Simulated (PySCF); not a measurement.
## From computed data to an observable: oscillator strength and radiative lifetime

Al(H)(OH)2(SH2) (AlH₅O₂S), SMILES S.[OH][AlH][OH] (of its parts, which are bonded in the computed structure), neutral, multiplicity 1.

The structure is a stationary point at PBE0-D3(BJ)/def2-SVP. The values are those of a single conformer.

TDDFT-B3LYP/def2-SVPD (PySCF 2.14.0) puts the first singlet state with f over 0.02 at 6.44 eV (vertical), with the transition dipole (0.317, 0.161, -0.193) in atomic units.

Q: Find the oscillator strength, the wavelength and the radiative lifetime that this transition would have in vacuum if emission retraced absorption.

A: 
|μ|² = 0.1637 au, so |μ| = 1.03 D. ΔE = 6.44/27.211 = 0.2367 hartree. f = (2/3) ΔE |μ|² = 0.026 (the program prints 0.026).
λ = 1239.84/6.44 = 193 nm; ν = 51942 cm⁻¹.
Einstein's coefficient A = 0.6670 ν² f s⁻¹ (ν in cm⁻¹) = 4.6e7 s⁻¹, so τ = 1/A = 22 ns. This state is S2; the lower singlet has f = 0.013. The figure is the radiative limit of this one transition; relaxation, internal conversion, crossing to triplets and a medium change what is measured.
